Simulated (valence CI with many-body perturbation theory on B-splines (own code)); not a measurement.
## Mc¹²⁺: key properties

Computed by valence CI with perturbative core correlation (CI+MBPT): three valence electrons over a frozen Dirac-Fock core [Rn] 5f14, a basis of 7 s, 7 p, 8 d, 6 f, 4 g, 1 h functions for each j, with the one-electron correlation potential Σ1, the two-electron term Σ2, the three-electron term Σ3, Breit, model QED; selected CI, second order for the rest, scaled by the run's own slope (own B-spline code, finite nucleus).

No measured spectrum was set against this ion. As an estimate, terms of the open shell hold to 2 to 4 % of their energy, and close levels can change places. The start configuration was taken from a lighter ion of the sequence.

Levels are named by their leading jj configuration (3d3/2^4 stands for four electrons in 3d with j = 3/2), which in mixed levels can hold well under half, so a name can repeat and another be missing.

Rates and lifetimes use the calculated energies. Strong lines usually hold to 10 to 20 %, long lifetimes can be off by a factor of two.

**Question.** What is the ground level?

**Answer.** (6d3/2^3) J=3/2, composition 49 % 6d³ ⁴F + 36 % 6d³ ²D + 10 % 6d³ ²P, g = 0.701.

**Question.** What is the ionisation energy?

**Answer.** 200.95 eV.

**Question.** How well does LS coupling describe the low levels?

**Answer.** Among the lowest 20 levels the leading LS term, summed over configurations, holds 58 % on average. For single configurations the figures are 58 % in LS and 96 % in jj coupling. Terms mix most in the J = 5/2 level at 14.812 eV, where the leading one holds 38 %.

Run time: the run behind this took 71 s (wall time) on one thread of Arm Neoverse V2. The host was shared with other jobs, which can slow a run.
